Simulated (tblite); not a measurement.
Parent: `[CH3:1][CH2:2][S:3][CH2:4][CH2:5][CH2:6][SiH3:7]` with C1–C2–S3–C4 65°, C2–S3–C4–C5 65°, S3–C4–C5–C6 61°, C4–C5–C6–Si7 -176°, C5H14SSi.

The geometries are computed with GFN2-xTB (gas phase). One conformer each, not checked by frequencies here.

| coordinate of the parent | value |
| --- | --- |
| C1–C2 | 1.516 Å |
| C2–S3 | 1.826 Å |
| S3–C4 | 1.825 Å |
| C4–C5 | 1.522 Å |
| C5–C6 | 1.524 Å |
| C6–Si7 | 1.899 Å |
| C1–C2–S3 | 113.4° |
| C2–S3–C4 | 102.5° |
| S3–C4–C5 | 114.0° |
| C4–C5–C6 | 112.3° |
| C5–C6–Si7 | 113.1° |

Q: How does the shared frame change in `[CH3:1][C@@H:2]([F:3])[S:4][CH2:5][CH2:6][CH2:7][SiH3:8]` with C1–C2–S4–C5 176°, C2–S4–C5–C6 -77°, S4–C5–C6–C7 -56°, C5–C6–C7–Si8 -62°, C5H13FSSi? Atoms pair as C1 = C1, C2 = C2, S3 = S4, C4 = C5, C5 = C6, C6 = C7, Si7 = Si8 (parent first).

A: 
```json
{"parent": "C1–C2", "relative": "C1–C2", "value in the relative": "1.513 Å", "change": "-0.003"}
{"parent": "C2–S3", "relative": "C2–S4", "value in the relative": "1.829 Å", "change": "+0.003"}
{"parent": "S3–C4", "relative": "S4–C5", "value in the relative": "1.826 Å", "change": "+0.001"}
{"parent": "C4–C5", "relative": "C5–C6", "value in the relative": "1.520 Å", "change": "-0.002"}
{"parent": "C5–C6", "relative": "C6–C7", "value in the relative": "1.526 Å", "change": "+0.002"}
{"parent": "C6–Si7", "relative": "C7–Si8", "value in the relative": "1.905 Å", "change": "+0.006"}
{"parent": "C1–C2–S3", "relative": "C1–C2–S4", "value in the relative": "110.3°", "change": "-3.1"}
{"parent": "C2–S3–C4", "relative": "C2–S4–C5", "value in the relative": "100.0°", "change": "-2.5"}
{"parent": "S3–C4–C5", "relative": "S4–C5–C6", "value in the relative": "114.0°", "change": "0.0"}
{"parent": "C4–C5–C6", "relative": "C5–C6–C7", "value in the relative": "113.3°", "change": "+1.0"}
{"parent": "C5–C6–Si7", "relative": "C6–C7–Si8", "value in the relative": "114.9°", "change": "+1.8"}
```

Of the parent's bonds, C6–Si7 changes most (+0.006 Å). Bonds of the relative outside the shared frame: C2–F3 1.375 Å. Point group C1 → C1.

Q: How does the shared frame change in `[CH2:1]=[CH:2][S:3][CH2:4][CH2:5][CH2:6][SiH3:7]` with C1–C2–S3–C4 0°, C2–S3–C4–C5 179°, S3–C4–C5–C6 179°, C4–C5–C6–Si7 -179°, C5H12SSi? Atoms pair as C1 = C1, C2 = C2, S3 = S3, C4 = C4, C5 = C5, C6 = C6, Si7 = Si7 (parent first).

A: 
```
   parent   relative  value in the relative  change
    C1–C2      C1=C2                1.323 Å  -0.193
    C2–S3      C2–S3                1.747 Å  -0.079
    S3–C4      S3–C4                1.828 Å  +0.003
    C4–C5      C4–C5                1.521 Å  -0.001
    C5–C6      C5–C6                1.525 Å  +0.001
   C6–Si7     C6–Si7                1.904 Å  +0.005
 C1–C2–S3   C1–C2–S3                 128.3°   +14.9
 C2–S3–C4   C2–S3–C4                 103.3°    +0.8
 S3–C4–C5   S3–C4–C5                 109.7°    -4.3
 C4–C5–C6   C4–C5–C6                 111.3°    -1.0
C5–C6–Si7  C5–C6–Si7                 112.9°    -0.2
```

Of the parent's bonds, C1–C2 changes most (-0.193 Å).

Q: How does the shared frame change in `[CH3:1][SiH2:2][S:3][CH2:4][CH2:5][CH2:6][SiH3:7]` with C1–Si2–S3–C4 97°, Si2–S3–C4–C5 -66°, S3–C4–C5–C6 -57°, C4–C5–C6–Si7 -64°, C4H14SSi2? Atoms pair as S3 = S3, C4 = C4, C5 = C5, C6 = C6, Si7 = Si7 (parent first).

A: 
| parent | relative | value in the relative | change |
| --- | --- | --- | --- |
| S3–C4 | S3–C4 | 1.829 Å | +0.004 |
| C4–C5 | C4–C5 | 1.519 Å | -0.003 |
| C5–C6 | C5–C6 | 1.525 Å | +0.001 |
| C6–Si7 | C6–Si7 | 1.904 Å | +0.005 |
| S3–C4–C5 | S3–C4–C5 | 113.8° | -0.2 |
| C4–C5–C6 | C4–C5–C6 | 113.4° | +1.1 |
| C5–C6–Si7 | C5–C6–Si7 | 114.7° | +1.6 |

Of the parent's bonds, S3–C4 and C6–Si7 change most and about equally (+0.004 to +0.005 Å). Bonds of the relative outside the shared frame: C1–Si2 1.897, Si2–S3 2.155 Å. Point group C1 → C1.

Q: How does the shared frame change in `[CH3:1][S:2][CH2:3][CH2:4][CH2:5][SiH3:6]` with C1–S2–C3–C4 -72°, S2–C3–C4–C5 -175°, C3–C4–C5–Si6 180°, C4H12SSi? Atoms pair as C2 = C1, S3 = S2, C4 = C3, C5 = C4, C6 = C5, Si7 = Si6 (parent first).

A: 
| parent | relative | value in the relative | change |
| --- | --- | --- | --- |
| C2–S3 | C1–S2 | 1.815 Å | -0.011 |
| S3–C4 | S2–C3 | 1.823 Å | -0.002 |
| C4–C5 | C3–C4 | 1.521 Å | -0.001 |
| C5–C6 | C4–C5 | 1.526 Å | +0.002 |
| C6–Si7 | C5–Si6 | 1.903 Å | +0.004 |
| C2–S3–C4 | C1–S2–C3 | 100.3° | -2.2 |
| S3–C4–C5 | S2–C3–C4 | 113.4° | -0.6 |
| C4–C5–C6 | C3–C4–C5 | 111.2° | -1.1 |
| C5–C6–Si7 | C4–C5–Si6 | 112.9° | -0.2 |

Of the parent's bonds, C2–S3 changes most (-0.011 Å). Point group C1 → C1.

Time and hardware: 5 timed runs behind this (GFN2-xTB geometry optimisation; inputs of 18 to 21 atoms) needed 0.91 to 2.8 s of wall time each (median 1.6 s), on one thread of various AMD EPYC, Arm Neoverse and Intel Xeon processors. The hosts were shared, so the times are rough.
